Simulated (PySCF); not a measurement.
Molecule: SMILES C#CBP, C2H4BP.

Atom-mapped SMILES (the numbers label the heavy atoms): `[CH:1]#[C:2][BH:3][PH2:4]`. Hydrogens are named by the atom that carries them.

Geometry PBE0-D3(BJ)/def2-SVP throughout; GIAO in PySCF, gas phase, one conformer, non-relativistic; equivalent atoms averaged; basis pcSseg-2.

Task: How do the absolute shieldings σ depend on the functional? (ppm; last column core-seconds on shared hosts with different chips, so compare them loosely; the GGAs took longer than the global hybrids here, which isn't the general rule, and the cause wasn't traced)

Result: 
| functional | kind | C1 | C2 | B3 | P4 | H(B3) | H(C1) | H(P4) | core-s |
| --- | --- | --- | --- | --- | --- | --- | --- | --- | --- |
| HF | Hartree–Fock | 39.9 | 116.0 | 38.4 | 491.9 | 24.52 | 25.54 | 28.44 | 14 |
| LDA | LDA | 27.2 | 69.0 | 11.8 | 402.0 | 22.82 | 25.01 | 26.64 | 25 |
| PBE | GGA | 35.5 | 75.1 | 18.8 | 422.8 | 23.44 | 25.52 | 27.30 | 31 |
| BLYP | GGA | 34.8 | 72.5 | 16.8 | 405.6 | 23.83 | 25.83 | 27.67 | 32 |
| BP86 | GGA | 36.0 | 75.8 | 20.3 | 420.0 | 23.56 | 25.59 | 27.40 | 30 |
| OPBE | GGA | 45.3 | 84.2 | 28.7 | 457.0 | 23.47 | 25.58 | 27.32 | 31 |
| KT2 | GGA | 47.6 | 85.9 | 30.4 | 455.0 | 23.70 | 25.33 | 27.39 | 32 |
| KT3 | GGA | 51.1 | 87.6 | 32.0 | 459.3 | 24.01 | 25.71 | 27.71 | 32 |
| B97-D | GGA | 44.0 | 80.9 | 27.7 | 431.2 | 23.99 | 25.95 | 27.73 | 30 |
| B3LYP | global hybrid | 36.4 | 81.9 | 19.4 | 424.9 | 23.89 | 25.88 | 27.79 | 23 |
| mPW1PW91 | global hybrid | 37.7 | 86.7 | 22.5 | 444.2 | 23.67 | 25.72 | 27.62 | 12 |

Task: Which nucleus moves most, in ppm?

Result: P4 (phosphorus bonded to B, 2 H): from 402.0 ppm with LDA to 491.9 ppm with HF. The smallest spread is 0.94 ppm, at H(C1). Proton shifts span only some 12 ppm, so a few tenths of a ppm matter as much there as several ppm in carbon.

Hardware used for the timed runs behind this: one thread of Arm Neoverse N1 (where recorded). Some machines were shared with other jobs.
